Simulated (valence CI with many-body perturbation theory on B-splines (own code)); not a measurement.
Values are calculated unless marked as measured or tabulated.
**Lr⁷¹⁺: magnetic and hyperfine properties of the levels**

Level of theory: valence CI with perturbative core correlation (CI+MBPT): four valence electrons over a frozen Dirac-Fock core [Ar] 3d10, radial functions for each j: 11 s, 11 p, 10 d, 8 f, 5 g, 2 h, with the one-electron correlation potential Σ1 (screened to all orders), the two-electron term Σ2, the three-electron term Σ3, Breit, model QED; selected single and double excitations, second order for the rest, scaled by the run's own slope (own B-spline code, finite nucleus).

The last digits are not significant, and no measured levels were compared; by estimate large intervals hold to a few tenths of a per cent, small ones and those within an open d or f shell to about a per cent. Among the levels kept, up to 620 cm⁻¹ of a level comes from second order outside the variational space, and about a tenth of that is noise between levels of different J, which matters for small intervals.

A/g_I is the dipole constant over the nuclear g factor μ/I (μ in nuclear magnetons, uniformly magnetised nucleus), B/Q the quadrupole constant per barn. Both hold the static response of the core; the bare values leave it out. Large factors of s and p1/2 electrons are usually good to 5 to 10 %; those of open d and f shells near neutrality can be off by tens of per cent, and small factors of p3/2, d and f electrons come from cancelling terms and can be off by a factor of two or in sign, in half-filled shells by more. B is blank for J = 1/2, where it vanishes, and for nearly pure S terms. Energies count from the lowest level. Levels with J = 0 are left out.

Levels are named by their leading jj configuration (3d3/2^4 stands for four electrons in 3d with j = 3/2), which in mixed levels can hold well under half, so a name can repeat and another be missing. Letters in brackets count levels of one name in rising energy.

| Level | E (Ry) | g | A/g_I (MHz) | A/g_I bare | B/Q (MHz/b) | B/Q bare |
| --- | --- | --- | --- | --- | --- | --- |
| (4s^2 4p1/2 4p3/2) J=1 | 42.48 | 1.490 | -830000 | -814000 | 249000 | 243000 |
| (4s^2 4p1/2 4p3/2) J=2 | 42.95 | 1.157 | 1260000 | 1230000 | 476000 | 466000 |
| (4s 4p1/2^2 4p3/2) J=2 | 55.88 | 1.504 | 2980000 | 2900000 | 481000 | 470000 |
| (4s 4p1/2^2 4p3/2) J=1 | 57.52 | 1.115 | -2470000 | -2420000 | 268000 | 262000 |
| (4s^2 4p1/2 4d3/2) J=2 | 61.55 | 0.752 | 1190000 | 1160000 | 104000 | 103000 |
| (4s^2 4p1/2 4d3/2) J=1 | 63.86 | 0.842 | -1050000 | -1020000 | 52600 | 52100 |
| (4s^2 4p1/2 4d5/2) J=2 | 71.00 | 1.281 | -653000 | -636000 | 69200 | 68000 |
| (4s^2 4p1/2 4d5/2) J=3 | 71.15 | 1.102 | 769000 | 753000 | 75600 | 74300 |
| (4s 4p1/2^2 4d3/2) J=1 | 75.10 | 0.467 | -2690000 | -2620000 | 46400 | 46000 |
| (4s 4p1/2^2 4d3/2) J=2 | 75.59 | 1.109 | 2890000 | 2820000 | 90200 | 89500 |
| (4s 4p1/2^2 4d5/2) J=3 | 84.24 | 1.331 | 1900000 | 1850000 | 75700 | 74400 |
| (4s 4p1/2^2 4d5/2) J=2 | 85.19 | 1.040 | -1800000 | -1750000 | 60200 | 59300 |
| (4s^2 4p3/2^2) J=2 | 85.82 | 1.315 | 202000 | 194000 | 20300 | 19800 |
| (4s^2 4p1/2 4f5/2) J=3 | 91.25 | 0.814 | 750000 | 735000 | 28000 | 25000 |
| (4s^2 4p1/2 4f5/2) J=2 | 92.05 | 0.878 | -706000 | -686000 | 15800 | 13700 |
| (4s^2 4p1/2 4f7/2) J=3 | 94.34 | 1.194 | -505000 | -491000 | 18000 | 13900 |
| (4s^2 4p1/2 4f7/2) J=4 | 94.38 | 1.074 | 562000 | 550000 | 16200 | 11600 |
| (4s 4p1/2 4p3/2^2) J=2 [a] | 97.73 | 1.550 | 1760000 | 1710000 | 64200 | 62800 |
| (4s 4p1/2 4p3/2^2) J=3 | 98.83 | 1.317 | 2730000 | 2660000 | 7330 | 7290 |
| (4s 4p1/2 4p3/2^2) J=1 [a] | 100.45 | 1.302 | 2770000 | 2700000 | -341000 | -333000 |
| (4s 4p1/2 4p3/2^2) J=2 [b] | 100.52 | 1.083 | 23800 | 21200 | -33000 | -32400 |
| (4s 4p1/2 4p3/2^2) J=1 [b] | 100.73 | 1.331 | 1420000 | 1380000 | 280000 | 274000 |
| (4s 4p1/2^2 4f5/2) J=2 | 104.88 | 0.648 | -1840000 | -1790000 | 8430 | 6390 |
| (4s 4p1/2^2 4f5/2) J=3 | 105.08 | 1.053 | 1880000 | 1830000 | 13600 | 11000 |
| (4s^2 4p3/2 4d3/2) J=2 | 105.99 | 1.048 | 86700 | 84700 | -13000 | -12600 |
| (4s^2 4p3/2 4d3/2) J=3 | 106.12 | 1.070 | 188000 | 184000 | 571000 | 559000 |
| (4s^2 4p3/2 4d3/2) J=1 | 106.21 | 1.087 | 209000 | 204000 | -235000 | -231000 |
| (4s 4p1/2^2 4f7/2) J=4 | 107.71 | 1.247 | 1430000 | 1390000 | 5130 | 748 |
| (4s 4p1/2^2 4f7/2) J=3 | 108.16 | 1.012 | -1370000 | -1330000 | 4460 | 587 |
| (4s^2 4p3/2 4d5/2) J=4 | 113.01 | 1.239 | 108000 | 106000 | 594000 | 580000 |
| (4s^2 4p3/2 4d5/2) J=2 | 113.70 | 1.217 | 67800 | 67500 | -326000 | -319000 |
| (4p1/2^2 4p3/2^2) J=2 | 113.82 | 1.304 | 308000 | 297000 | 24800 | 24200 |
| (4s^2 4p3/2 4d5/2) J=3 | 114.99 | 1.212 | 117000 | 115000 | -40200 | -38800 |
| (4s^2 4p3/2 4d5/2) J=1 | 115.41 | 1.071 | -49400 | -42900 | 77300 | 75800 |
| (4s 4p1/2 4p3/2 4d3/2) J=1 [a] | 116.48 | 1.107 | 1010000 | 984000 | -229000 | -224000 |

Cost: a run of the calculation behind this took 2.3 min (wall time) on one thread of Arm Neoverse V2. The host was shared, so the time is rough.
